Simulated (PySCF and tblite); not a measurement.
Results of a calculation; reference values are marked as such.
System: C₄H₆BClSi, numbered as in [Cl:1][BH:2][C:3]1=[CH:4][SiH2:5][CH:6]=[CH:7]1.

The path came from a restrained scan, a climbing-image band and a saddle search at GFN2-xTB; energies are PBE0/pcSseg-1 + D3(BJ)//GFN2-xTB, thermal terms GFN2-xTB. Rates follow Eyring's equation with the number of equivalent paths and no tunnelling. Programs: tblite and PySCF.

**Question.** How high is the barrier to the rotation about the B2–C3 bond (torsion Cl1–B2–C3–C4 from 0° to 180°, rising), through which structure does it pass, and what rate follows at 298 K?

**Answer.** The electronic barrier is 5.7 kcal/mol and ΔG‡(298 K) 5.8 kcal/mol, over a C1 saddle with an imaginary mode of 78i cm⁻¹ (GFN2-xTB). With 2 equivalent paths, k is 7.6×10⁸ s⁻¹, a mean lifetime of the start of 1.3 ns against this motion. The end lies 1.1 kcal/mol below the start in free energy.

The calculation behind this (13 atoms in its input) needed 50 s of wall time on one thread of Arm Neoverse V2, with a peak memory of 0.76 GiB. The host was shared, so the time is rough.
